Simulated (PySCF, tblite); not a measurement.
Isomers of CH10N2OSi2, one GFN2-xTB conformer each. Single-point energies are computed at PBE0/pcSseg-1 (PySCF, gas phase, no added dispersion term), electronic only.

| SMILES | GFN2-xTB relative energy (kJ/mol) |
| --- | --- |
| CN[Si@H](O)N[SiH3] | 6.1 |
| N[Si](N)(O)C[SiH3] | 139.4 |
| CN[SiH2]N[SiH2]O | 0.0 |
| CO[Si@@H](N)[SiH2]N | 141.6 |
| CN([SiH3])[Si@@H](N)O | 15.7 |

Conformers: `[CH3:1][NH:2][Si@H:3]([OH:4])[NH:5][SiH3:6]` with C1–N2–Si3–O4 -50°, N2–Si3–O4–H -63°, N2–Si3–N5–Si6 173°; `[NH2:1][Si:2]([NH2:3])([OH:4])[CH2:5][SiH3:6]` with H–N1–Si2–N3 -64° and 165°, N1–Si2–N3–H 69° and -64°, N1–Si2–O4–H -175°, N1–Si2–C5–Si6 -67°; `[CH3:1][NH:2][SiH2:3][NH:4][SiH2:5][OH:6]` with C1–N2–Si3–N4 177°, N2–Si3–N4–Si5 179°, Si3–N4–Si5–O6 -177°, N4–Si5–O6–H 54°; `[CH3:1][O:2][Si@@H:3]([NH2:4])[SiH2:5][NH2:6]` with C1–O2–Si3–N4 -68°, O2–Si3–N4–H 180° and -44°, O2–Si3–Si5–N6 -68°, Si3–Si5–N6–H -40° and -178°; `[CH3:1][N:2]([SiH3:3])[Si@@H:4]([NH2:5])[OH:6]` with C1–N2–Si4–N5 -151°, N2–Si4–N5–H -48° and 179°, N2–Si4–O6–H -71°.

**Question.** What does PBE0/pcSseg-1 give for the same structures?

**Answer.** 
```csv
SMILES,PBE0/pcSseg-1 E (Eh),PBE0/pcSseg-1 (kJ/mol),GFN2-xTB (kJ/mol),point group
N[Si](N)(O)C[SiH3],-807.40960,0.0,139.4,C1
CN[Si@H](O)N[SiH3],-807.39253,44.8,6.1,C1
CN([SiH3])[Si@@H](N)O,-807.39161,47.2,15.7,C1
CN[SiH2]N[SiH2]O,-807.38650,60.6,0.0,–
CO[Si@@H](N)[SiH2]N,-807.35636,139.8,141.6,C1
```

GFN2-xTB puts CN[SiH2]N[SiH2]O lowest instead; measured from each level's own lowest isomer, the values differ by up to 139.4 kJ/mol (N[Si](N)(O)C[SiH3]: 139.4 against 0.0). As drawn, the lowest has an O–H bond and an Si–C bond, which the highest lacks; the highest has an Si–Si bond, which the lowest lacks. Neighbours about 10 kJ/mol apart or less (CN[Si@H](O)N[SiH3] and CN([SiH3])[Si@@H](N)O) can change places with a better method, another conformer or zero-point energy.

**Question.** Which frontier levels, dipoles and rotational constants go with these structures?

**Answer.** 
```csv
SMILES,"HOMO (eV, PBE0/pcSseg-1)",LUMO (eV),dipole (D),"A, B, C (MHz)"
N[Si](N)(O)C[SiH3],-7.24,0.68,1.36,"3442, 1313, 1289"
CN[Si@H](O)N[SiH3],-6.80,0.60,2.25,"5578, 1112, 982.8"
CN([SiH3])[Si@@H](N)O,-6.84,0.63,1.14,"3408, 1670, 1207"
CN[SiH2]N[SiH2]O,-6.81,0.59,2.62,"9270, 814.0, 767.5"
CO[Si@@H](N)[SiH2]N,-7.03,0.08,2.44,"2772, 1574, 1331"
```

**Question.** What happens when harmonic zero-point energies from GFN2-xTB frequencies are added?

**Answer.** 
```json
{"SMILES": "N[Si](N)(O)C[SiH3]", "ZPE (kJ/mol)": "304.9", "electronic (kJ/mol)": "0.0", "with ZPE (kJ/mol)": "0.0"}
{"SMILES": "CN[Si@H](O)N[SiH3]", "ZPE (kJ/mol)": "303.3", "electronic (kJ/mol)": "44.8", "with ZPE (kJ/mol)": "43.2"}
{"SMILES": "CN([SiH3])[Si@@H](N)O", "ZPE (kJ/mol)": "302.7", "electronic (kJ/mol)": "47.2", "with ZPE (kJ/mol)": "45.1"}
{"SMILES": "CN[SiH2]N[SiH2]O", "ZPE (kJ/mol)": "304.1", "electronic (kJ/mol)": "60.6", "with ZPE (kJ/mol)": "59.9"}
{"SMILES": "CO[Si@@H](N)[SiH2]N", "ZPE (kJ/mol)": "307.8", "electronic (kJ/mol)": "139.8", "with ZPE (kJ/mol)": "142.6"}
```

The zero-point energies span 5.1 kJ/mol. The order is unchanged.

Wall time of the runs with 16 atoms in the input: PBE0/pcSseg-1 NMR shielding in PySCF (5 runs), 16 to 49 s each. They ran on one thread of Arm Neoverse N1 or Arm Neoverse V2. The hosts were shared with other jobs, which can slow a run.
